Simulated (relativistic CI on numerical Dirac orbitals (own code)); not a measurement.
**What each ingredient does to the levels of Lv⁶¹⁺**

Base calculation: Dirac-Coulomb-Breit CI, separate exchange-only KLI orbitals for each configuration, model QED (radiative potential, 1s self-energy scaled to tabulated hydrogen-like ionisation energies up to Z = 110 and extrapolated), unscaled Slater integrals.

Configurations in the expansion (outside the closed core [Ar] 3d10): 4s2 4p6 4d10 4f9, 4s2 4p6 4d9 4f10, 4s2 4p6 4d8 4f11, 4s2 4p6 4d10 4f8 5s, 4s2 4p5 4d10 4f10, 4s2 4p6 4d10 4f7 5s2, 4s2 4p6 4d10 4f8 5p, 4s2 4p6 4d9 4f8 5s2, 4s 4p6 4d10 4f10, 4p6 4d10 4f11, 4s 4p5 4d10 4f11, 4p6 4d10 4f9 5s2. Levels of other configurations are missing.

Variants: (1) P86 correlation estimate; (2) QED terms removed; (3) one mean potential for all configurations. Shifts of the energy above 4s2 4p6 4d10 4f9 4I°_15/2, in cm⁻¹, for the lowest level and the first level of each name with at least 55 % of one term (blank where a level changes its place among those of its configuration and J or its character, or is not in the variant):

```csv
Level,Base,Δ(1),Δ(2),Δ(3)
4s2 4p6 4d10 4f9 4I°_15/2,0,0,0,0
4s2 4p6 4d10 4f9 2P°_1/2,680944,+3,-1277,-130
4s2 4p6 4d10 4f9 4M°_19/2,805089,-1,-2488,+429
4s2 4p6 4d10 4f9 4P°_1/2,826915,+1,-2484,+364
```

At this charge energies of transitions that change n are usually good to better than 1 %, and those within a shell (Δn = 0) to a few per cent.

Ionisation energy from the two ground configurations alone: base 3967.47 eV; P86 correlation estimate 3969.9 eV.

LS names give the leading component of a level, which can be under half, so a name can repeat, a term be missing and a line seem to break the LS rules.

Cost: 4 timed runs behind this took 12 to 15 s of wall time each, on one thread (processor not recorded).
